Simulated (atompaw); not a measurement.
## Ho: PAW (atompaw) pseudisation with PBE, scalar-relativistic reference atom.

holmium, PAW, made with atompaw 4.2.0.5 (PBE, scalar-relativistic). Core [Kr] 4d10, reference 4f10.5 5s2 5p6 5d0.5 6s2 6p0. Waves: 5s (bound): rc 1.70 bohr; 6s (bound): rc 2.55 bohr; 5p (bound): rc 2.45 bohr; 6p (bound, empty): rc 2.20 bohr; 5d (bound): rc 2.55 bohr; 5d channel at 1.61 Ry: rc 2.55 bohr; 4f (bound): rc 1.15 bohr; 4f channel at 1.55 Ry: rc 1.15 bohr. Local part: troulliermartins scheme with l = 4 at 0.5 Ry, radius 1.95 bohr. Core correction: smooth core density matched at 2.00 bohr. Augmentation charge: sinc compensation charge, radius 2.20 bohr; PAW radius 2.55 bohr; waves and projectors: custom polynom gramschmidtortho.

(1) Estimate the cutoffs (Ry, on a coarse ladder) from which the occupation-weighted sum of valence levels, in a spherical-Bessel basis at the reference potential, stays within 10 and 1 mRy of its value at 400 Ry.

(2) What does a ghost test show?

(3) Is the overlap operator S = 1 + Σ q|β⟩⟨β| positive definite (Bessel basis up to 400 Ry)?

(4) Which valence shell sets the plane-wave cutoff?

Results:

(1) 160 Ry and 260 Ry.

(2) Ghost state, extra bound levels that the all-electron valence spectrum of the same l lacks: p at -16.8 eV. A true bound ghost makes a file unfit for plane-wave use.

(3) Yes: its lowest eigenvalue is 0.59 (s channel).

(4) 4f: its level needs 160 Ry to come within 1 mRy, against 15 Ry for 5s.

Time and hardware: the atompaw run behind this took 65 s on one thread (processor not recorded).
